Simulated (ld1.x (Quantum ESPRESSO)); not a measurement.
**Pseudopotential generation for Fe (Z = 26): TM, LDA (PZ), fully relativistic.**

ld1.x (Quantum ESPRESSO) 7.5 input, shortened:

```
&input
   title='Fe', zed=26., rel=2, dft='PZ', iswitch=3,
   config='[Ar] 3d6 4s1.75 4p0.25', rel_dist='average'
 /
 &inputp
   pseudotype=2, tm=.true., lloc=0,
   nlcc=.true., new_core_ps=.true., rcore=0.85
 /
3
3P  2  1   6.00   0.00  1.40  1.40  0.0
3D  3  2   6.00   0.00  1.20  1.20  0.0
3S  1  0   2.00   0.00  1.15  1.15  0.0
 &test
   configts(1)='3s2 3p6 3d6 4s1.75 4p0.25'
 /
```

Open shells are filled in proportion to 2j + 1 (rel_dist='average').

Occupied shells without a wave of their own: 4p, 4s. They enter only through the test configuration that unscreens the potential, and ld1.x also counts them in the model core charge.

All-electron outer shells of the reference configuration (LDA (PZ), scalar-relativistic, ld1.x):

```json
{"shell": "2s", "level (eV)": "-818.34", "outermost node (bohr)": "0.08", "outermost maximum (bohr)": "0.22"}
{"shell": "2p", "level (eV)": "-698.44", "outermost node (bohr)": "–", "outermost maximum (bohr)": "0.18"}
{"shell": "3s", "level (eV)": "-93.97", "outermost node (bohr)": "0.33", "outermost maximum (bohr)": "0.70"}
{"shell": "3p", "level (eV)": "-60.39", "outermost node (bohr)": "0.30", "outermost maximum (bohr)": "0.72"}
{"shell": "3d", "level (eV)": "-8.19", "outermost node (bohr)": "–", "outermost maximum (bohr)": "0.71"}
{"shell": "4s", "level (eV)": "-5.78", "outermost node (bohr)": "1.01", "outermost maximum (bohr)": "2.38"}
{"shell": "4p", "level (eV)": "-1.67", "outermost node (bohr)": "1.10", "outermost maximum (bohr)": "3.25"}
```

(1) Is a potential produced?

## Answers

(1) No. ld1.x (Quantum ESPRESSO) 7.5 stopped with "run_pseudo: Errors in PS-KS equation": the pseudo-atom solver did not find the valence states with the expected number of nodes, which is the usual sign of a ghost state.

Run time: the run behind this lasted 0.5 s of wall time on one thread (processor not recorded).
